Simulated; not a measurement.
The gradient vanishes at this geometry of Ge2H8Si2.

```xyz
12

Ge    -0.8004     0.7895    -0.2287
Ge     0.8000    -0.7861     0.2304
Si     3.1055    -0.1629     0.1703
Si    -3.1046     0.1622    -0.1707
H     -0.5320     2.1624     0.4540
H      0.5279    -2.1589    -0.4512
H      3.8665    -1.0004     1.1499
H      3.7105    -0.3586    -1.1848
H      3.2210     1.2734     0.5661
H     -3.8650     0.9932    -1.1565
H     -3.2154    -1.2765    -0.5604
H     -3.7141     0.3626     1.1818
```
Charge 0, spin multiplicity 1.

Question: A frequency calculation with PBE/def2-TZVP, restricted follows. What does it show?

Answer: Minimum. Harmonic wavenumbers (cm⁻¹): 40, 49, 80, 83, 93, 228 (the lowest ones). Another start of this set ends 1.93 kJ/mol lower at this level ([SiH3][Ge]([SiH3])=[GeH2]; Cs).
